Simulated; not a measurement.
# A family of molecules: the HOMO–LUMO gap

Gas-phase molecules, one atom swapped for its congeners: C11H13FTi `[CH3][Ti]12345678([F])([CH]9[CH]1[CH]2[CH]3[CH]94)[CH]1[CH]5[CH]6[CH]7[CH]18`; C11H13FZr `[CH3][Zr]12345678([F])([CH]9[CH]1[CH]2[CH]3[CH]94)[CH]1[CH]5[CH]6[CH]7[CH]18`; C11H13FHf `[CH3][Hf]12345678([F])([CH]9[CH]1[CH]2[CH]3[CH]94)[CH]1[CH]5[CH]6[CH]7[CH]18`. All are singlets with charge 0.

Shapes, held fixed at every level: PBE0-D4/def2-TZVP. Programs: an electronic-structure code. Values in eV.

```
                level  C11H13FTi  C11H13FZr  C11H13FHf
     SPW92/def2-TZVPP       2.99       3.88       4.18
    PBE-D4/def2-TZVPP       3.07       3.98       4.28
 r2SCAN-D4/def2-TZVPP       3.38       4.40       4.66
  BHLYP-D4/def2-TZVPP       7.29       7.86       8.07
   PBE0-D4/def2-TZVPP       5.20       5.98       6.21
r2SCAN0-D4/def2-TZVPP       5.41       6.21       6.44
   wB97X-V/def2-TZVPP       9.56      10.26      10.47
```

At wB97X-V/def2-TZVPP the HOMO–LUMO gap rises at every step, from 9.56 to 10.47 eV. Every level shows the same order. For atoms past krypton def2 sets carry core potentials with scalar relativity. Orbital gaps aren't excitation energies, and the LUMO depends on the basis.

Run times: 21 timed runs behind this (inputs of 26 atoms) took 2.1 to 13 s of wall time each (median 4.7 s), on one NVIDIA H100 GPU, with 11 threads of AMD EPYC 7R13. The hosts were shared, so the times are rough. The program was a development build.
